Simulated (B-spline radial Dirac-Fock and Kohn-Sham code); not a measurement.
## Binding energies of Pu¹⁴⁺ at several levels of theory

System: plutonium as Pu¹⁴⁺, configuration 1s2 2s2 2p6 3s2 3p6 3d10 4s2 4p6 4d10 4f14 5s2 5p6 5d10 6s2.

The density-functional columns are spherical, spin-unpolarised Dirac-Kohn-Sham results without Breit or QED terms: −ε is minus the orbital energy of the initial state and ΔSCF the difference of two total energies. The reference in the last column comes from relaxed Dirac-Fock hole states (ΔSCF) with Breit and QED corrections and a finite nucleus. All numbers are from a radial B-spline solver, in eV; a selection of levels is shown. The Kohn-Sham columns are given as differences from the reference. For the 1s level of heavy atoms much of the gap between ΔSCF and the reference is the Breit and QED part, -794.0 eV here; for other levels the error of the functional can be larger.

```csv
level,LDA −ε − DF,LDA ΔSCF − DF,Dirac-Fock
K (1s),-13.3,+792.2,122041.2
L1 (2s),-192.9,-31.4,23373.3
L2 (2p1/2),-115.3,+95.0,22526.2
L3 (2p3/2),-161.5,+0.9,18316.0
M1 (3s),-125.5,-71.5,6201.4
M2 (3p1/2),-99.6,-41.3,5818.0
M3 (3p3/2),-101.8,-51.3,4833.9
M4 (3d3/2),-76.8,-17.1,4234.3
M5 (3d5/2),-80.0,-22.8,4039.6
N1 (4s),-77.4,-49.8,1823.8
N2 (4p1/2),-66.1,-38.4,1649.2
N3 (4p3/2),-64.6,-39.1,1386.9
N4 (4d3/2),-49.7,-24.0,1109.6
N5 (4d5/2),-49.5,-24.3,1061.7
N6 (4f5/2),-27.6,-1.5,694.5
N7 (4f7/2),-28.0,-2.2,682.2
O1 (5s),-31.6,-15.4,605.6
O2 (5p1/2),-24.8,-9.0,533.2
O3 (5p3/2),-25.5,-10.9,467.8
O4 (5d3/2),-12.8,+0.8,356.5
O5 (5d5/2),-13.0,+0.4,346.2
P1 (6s),-3.4,+5.8,258.2
```

For the outermost level NIST gives 258 ± 3 eV (theoretical); the differences from it are LDA −ε -3.26, LDA ΔSCF +5.97, Dirac-Fock +0.17 eV.

Values without a named source are computed, but for edge energies of neutral atoms, which are taken from tables.
